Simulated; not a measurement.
The gradient vanishes at this geometry of [PH3]+ (point group D3h).

```xyz
4

P      0.0000     0.0000     0.0000
H      1.3983     0.0000     0.0000
H     -0.6991     1.2110     0.0000
H     -0.6991    -1.2110     0.0000
```
Charge +1, spin multiplicity 2.

Q: Is this stationary point a minimum or a saddle point for r2SCAN/def2-TZVP, unrestricted? Give the evidence from the Hessian.

A: First-order saddle, 569i cm⁻¹. Modes (cm⁻¹): 569i, 1020, 1020, 2482, 2570, 2570. The lowest imaginary mode moves mainly H2, H3, H4. Stepping along it and relaxing lowers the energy by 2.25 kcal/mol: the bonds are kept, in a shape that is pyramidal, angles summing to 341° (that point against this one: another conformation or arrangement), and the point group is then C3v (minimum). At the final point <S²> = 0.76.
